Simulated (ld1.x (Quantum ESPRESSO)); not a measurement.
# PBE TM dataset for astatine, scalar-relativistic all-electron reference.

| Property | Result |
| --- | --- |
| Element | At |
| Generator | ld1.x (Quantum ESPRESSO) 7.5 |
| Type | norm-conserving Troullier–Martins (Kleinman–Bylander form) |
| Functional | PBE |
| Relativity | scalar-relativistic |
| Frozen core | [Xe] 4f14 |
| Valence charge | 17 |
| Reference configuration | 5d10 6s2 6p5 |
| Partial waves | 6p (bound): rc 2.25 bohr; 5d (bound): rc 1.60 bohr; 6s (bound): rc 1.45 bohr |
| Local potential | the s channel |
| Core correction | none |

Q: Does the generator finish with these settings?

A: Yes, a potential is produced and its reference levels are reproduced.

Q: Estimate the cutoffs (Ry, on a coarse ladder) from which the occupation-weighted sum of valence levels, in a spherical-Bessel basis at the reference potential, stays within 10 and 1 mRy of its value at 400 Ry.

A: 70 Ry and 140 Ry.

Q: What does a ghost test show?

A: No extra level below or beside the all-electron valence levels (p, d, s, f tested).

Q: Tests: 5d10 6s2 6p4; 5d10 6s2 6p3; 5d10 6s2 6p2; 5d10 6s1 6p6; 5d10 6s2 6p5.3; 5d9 6s2 6p5; 5d10 6s2 6p1. Which has the largest error in its energy relative to the reference configuration, and how large is it?

A: 5d9 6s2 6p5, with -156 meV (all-electron minus pseudo) on +46.37 eV.

The run behind this took 1.6 s of wall time on one thread (processor not recorded).
